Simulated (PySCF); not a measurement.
**Spin-rotation constants: `[BH3-][P@@H+]1C(C)=CC(C(F)(F)F)=C1OC`, C₇H₁₁BF₃OP**

Molfile (atoms numbered from 1):
```
C7H11BF3OP
     RDKit          3D

 24 24  0  0  0  0  0  0  0  0999 V2000
   -0.4396    2.0783    1.5992 B   0  0  0  0  0  0  0  0  0  0  0  0
   -0.4455    0.9652    0.0271 P   0  0  2  0  0  0  0  0  0  0  0  0
   -1.6040   -0.4217    0.0187 C   0  0  0  0  0  0  0  0  0  0  0  0
   -3.0654   -0.2502    0.2669 C   0  0  0  0  0  0  0  0  0  0  0  0
   -0.9371   -1.5817   -0.1501 C   0  0  0  0  0  0  0  0  0  0  0  0
    0.4775   -1.4459   -0.3929 C   0  0  0  0  0  0  0  0  0  0  0  0
    1.3712   -2.6164   -0.6447 C   0  0  0  0  0  0  0  0  0  0  0  0
    1.9104   -2.5988   -1.8793 F   0  0  0  0  0  0  0  0  0  0  0  0
    0.7269   -3.7884   -0.5365 F   0  0  0  0  0  0  0  0  0  0  0  0
    2.4067   -2.6746    0.2103 F   0  0  0  0  0  0  0  0  0  0  0  0
    0.9301   -0.1616   -0.4173 C   0  0  0  0  0  0  0  0  0  0  0  0
    2.1937    0.1753   -0.6683 O   0  0  0  0  0  0  0  0  0  0  0  0
    2.4914    1.5538   -0.6445 C   0  0  0  0  0  0  0  0  0  0  0  0
   -0.1359    1.3324    2.4738 H   0  0  0  0  0  0  0  0  0  0  0  0
    0.3383    2.9515    1.3931 H   0  0  0  0  0  0  0  0  0  0  0  0
   -1.5718    2.4443    1.6466 H   0  0  0  0  0  0  0  0  0  0  0  0
   -0.6834    1.5275   -1.2270 H   0  0  0  0  0  0  0  0  0  0  0  0
   -3.3743   -0.7938    1.1589 H   0  0  0  0  0  0  0  0  0  0  0  0
   -3.6439   -0.6336   -0.5732 H   0  0  0  0  0  0  0  0  0  0  0  0
   -3.3031    0.8026    0.4053 H   0  0  0  0  0  0  0  0  0  0  0  0
   -1.3983   -2.5559   -0.1274 H   0  0  0  0  0  0  0  0  0  0  0  0
    3.5470    1.6418   -0.8953 H   0  0  0  0  0  0  0  0  0  0  0  0
    2.3068    1.9737    0.3488 H   0  0  0  0  0  0  0  0  0  0  0  0
    1.8904    2.0961   -1.3846 H   0  0  0  0  0  0  0  0  0  0  0  0
  1  2  1  0
  2  3  1  0
  3  4  1  0
  3  5  2  0
  5  6  1  0
  6  7  1  0
  7  8  1  0
  7  9  1  0
  7 10  1  0
  6 11  2  0
 11 12  1  0
 12 13  1  0
 11  2  1  0
  1 14  1  0
  1 15  1  0
  1 16  1  0
  2 17  1  6
  4 18  1  0
  4 19  1  0
  4 20  1  0
  5 21  1  0
 13 22  1  0
 13 23  1  0
 13 24  1  0
M  CHG  2   1  -1   2   1
M  END
```

Computed, not measured: PySCF, GIAO B97-2/pcSseg-1 magnetisability, rotational g tensor and spin-rotation constants, non-relativistic, gas phase. Geometry: GFN2-xTB.

Give the nuclear spin-rotation constants along the inertial axes (H = +C I·J) beside the isotropic shieldings.

Rotational constants 0.9614, 0.5478, 0.3907 GHz. A star marks the isotopologue with that one atom substituted, in its own axes.
| atom | isotope | Caa (kHz) | Cbb (kHz) | Ccc (kHz) | mean (kHz) | σ (ppm) |
| --- | --- | --- | --- | --- | --- | --- |
| B1 | 11B | 0.108 | 0.057 | 0.039 | 0.068 | 150.2 |
| P2 | 31P | 1.394 | 0.778 | 0.656 | 0.943 | 345.8 |
| F8 | 19F | 1.381 | 0.728 | 0.471 | 0.860 | 240.5 |
| F9 | 19F | 1.345 | 0.550 | 0.491 | 0.795 | 258.4 |
| F10 | 19F | 1.474 | 0.696 | 0.438 | 0.869 | 243.2 |
| H14 | 1H | -0.077 | -0.054 | -0.003 | -0.044 | 30.9 |
| H15 | 1H | -0.086 | 0.004 | -0.039 | -0.040 | 30.8 |
| H16 | 1H | -0.016 | -0.037 | -0.038 | -0.030 | 30.6 |
| H17 | 1H | -0.081 | -0.052 | 0.013 | -0.040 | 26.3 |
| H18 | 1H | -0.103 | -0.029 | -0.009 | -0.047 | 29.4 |
| H19 | 1H | -0.102 | -0.029 | -0.011 | -0.047 | 29.6 |
| H20 | 1H | 0.016 | -0.049 | -0.046 | -0.026 | 29.8 |
| H21 | 1H | -0.060 | 0.042 | -0.047 | -0.022 | 24.8 |
| H22 | 1H | -0.065 | 0.011 | -0.042 | -0.032 | 27.5 |
| H23 | 1H | -0.053 | -0.047 | -0.003 | -0.035 | 27.3 |
| H24 | 1H | -0.073 | -0.050 | 0.000 | -0.041 | 28.2 |
| C3 | 13C* | 0.306 | 0.250 | 0.059 | 0.205 | 58.8 |
| C4 | 13C* | 0.133 | 0.077 | 0.051 | 0.087 | 171.7 |
| C5 | 13C* | 0.318 | 0.274 | 0.065 | 0.219 | 44.0 |
| C6 | 13C* | 0.351 | 0.198 | 0.071 | 0.207 | 63.4 |
| C7 | 13C* | 0.308 | 0.163 | 0.118 | 0.196 | 56.4 |
| C11 | 13C* | 0.426 | 0.246 | 0.095 | 0.256 | 12.7 |
| O12 | 17O* | -0.195 | -0.128 | -0.024 | -0.115 | 194.1 |
| C13 | 13C* | 0.186 | 0.102 | 0.094 | 0.128 | 124.2 |

For the geometry as given, no vibrational averaging.

Cost: the PySCF run behind this (24 atoms in its input) needed 4.5 min of wall time on one thread of Intel Xeon at 2.5 GHz, with a peak memory of 1.4 GiB. The host was shared, so the time is rough.
